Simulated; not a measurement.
# Nudged elastic band run: ClFH₄SSi₂

Input:

```yaml
crystal:
  periodic: [false, false, false]
  atoms:
    - { symbol: F, position_ang: [-2.01344, -0.753119, 1.608608] }
    - { symbol: Si, position_ang: [-1.385641, 0.254024, 0.521275] }
    - { symbol: Cl, position_ang: [-1.26978, 2.126172, 1.36393] }
    - { symbol: Si, position_ang: [0.75036, -0.509391, -0.046754] }
    - { symbol: S, position_ang: [1.496768, 0.831189, -1.553801] }
    - { symbol: H, position_ang: [-2.329989, 0.344808, -0.619036] }
    - { symbol: H, position_ang: [1.618651, -0.538677, 1.162758] }
    - { symbol: H, position_ang: [0.641764, -1.896546, -0.58205] }
    - { symbol: H, position_ang: [2.579807, 0.09524, -1.872029] }
basis:
  gaussian: { orbitals: "6-31G*" }
hamiltonian:
  xc: pbe0
neb:
  order_check: false
  images: 9
  f_tol: 0.05
  max_iterations: 60
  initial_path: idpp
  final_atoms:
    - { symbol: F, position_ang: [-1.95443369, -0.47460023, 1.71148762] }
    - { symbol: Si, position_ang: [-1.25537605, 0.22680272, 0.44232332] }
    - { symbol: Cl, position_ang: [-0.85351461, 2.19117863, 0.93543745] }
    - { symbol: Si, position_ang: [0.76992981, -0.8145124, -0.08304548] }
    - { symbol: S, position_ang: [1.67472724, 0.20525809, -1.74464149] }
    - { symbol: H, position_ang: [-2.23769287, 0.2534802, -0.66891936] }
    - { symbol: H, position_ang: [1.65298609, -0.84782504, 1.11578857] }
    - { symbol: H, position_ang: [0.53731469, -2.19810591, -0.57608092] }
    - { symbol: H, position_ang: [1.7545594, 1.41202394, -1.14944869] }
```

Launched with:

```bash
$ dft run input.yaml --threads 2 --pin off --max-ram 3072MiB --backend cpu --events-out ev --progress --plain --runs-dir out
```

Output, in part (warnings, iteration lines, the closing report on the highest movable image, with atoms numbered from 0):

```
NEB end point (image 0): max|allowed force component| = 5.795e-3 eV/Å (the criterion of neb.relax_end_points is 1.000e-2)
NEB end point (image 10): max|allowed force component| = 6.670e-3 eV/Å (the criterion of neb.relax_end_points is 1.000e-2)
NEB iter   1: max|band force component| = 6.017e-1 eV/Å  barrier→ = 0.1034 eV  barrier← = 0.1587 eV  Δτ_max = 0.2000 Å  (270 SCF iters)
NEB iter   2: max|band force component| = 2.322e-1 eV/Å  barrier→ = 0.0340 eV  barrier← = 0.0893 eV  CI = image 4  Δτ_max = 0.0864 Å  (248 SCF iters)
NEB iter   3: max|band force component| = 1.761e-1 eV/Å  barrier→ = 0.0286 eV  barrier← = 0.0840 eV  CI = image 4  Δτ_max = 0.0649 Å  (255 SCF iters)
NEB iter   4: max|band force component| = 3.686e-2 eV/Å  barrier→ = 0.0237 eV  barrier← = 0.0790 eV  CI = image 4  Δτ_max = 0.0000 Å  (469 SCF iters)
Total energy: -41879.78164169 eV, -1539.0535881967 hartree
Atom 0 at    -1.963670    -0.618528     1.733545 Å, force    -0.013017     0.005094    -0.020135 eV/Å
Atom 1 at    -1.346745     0.292857     0.557529 Å, force     0.036636     0.008090     0.007469 eV/Å
Atom 2 at    -0.960564     2.161040     1.326040 Å, force    -0.000362    -0.010757     0.012105 eV/Å
Atom 3 at     0.641380    -0.677486    -0.206283 Å, force     0.000623     0.000614    -0.007713 eV/Å
Atom 4 at     1.411788     0.545605    -1.807597 Å, force    -0.010826    -0.007929    -0.019578 eV/Å
Atom 5 at    -2.381915     0.461301    -0.492691 Å, force    -0.016286    -0.006089     0.011459 eV/Å
Atom 6 at     1.648842    -0.724901     0.887969 Å, force    -0.019737     0.011086     0.006359 eV/Å
Atom 7 at     0.364561    -2.066957    -0.669427 Å, force     0.010141     0.002668     0.005203 eV/Å
Atom 8 at     2.674823     0.580769    -1.346184 Å, force     0.012829    -0.002776     0.004831 eV/Å
Dipole moment:     0.234947    -0.264379    -0.090057 e Å
```

The forces met the threshold. A vibrational analysis at the climbing image gives one clearly imaginary mode, 164i cm⁻¹: a first-order saddle point.

Final band (atoms are numbered from 1 in the order of the input):

```tsv
image	path coordinate (Å)	energy (kJ/mol)	dihedral H7–Si4–S5–H9 (°)
0	0.00	0.0	69
1	0.26	0.3	56
2	0.52	1.0	42
3	0.78	1.9	28
4	1.04	2.3	13
5	1.29	1.9	-1
6	1.53	0.5	-16
7	1.78	-1.6	-29
8	2.03	-3.5	-42
9	2.28	-4.8	-53
10	2.52	-5.3	-63
```

Run time: 2.6 min on 2 threads of Arm Neoverse V1, with other jobs on the host, peak memory 0.23 GiB.
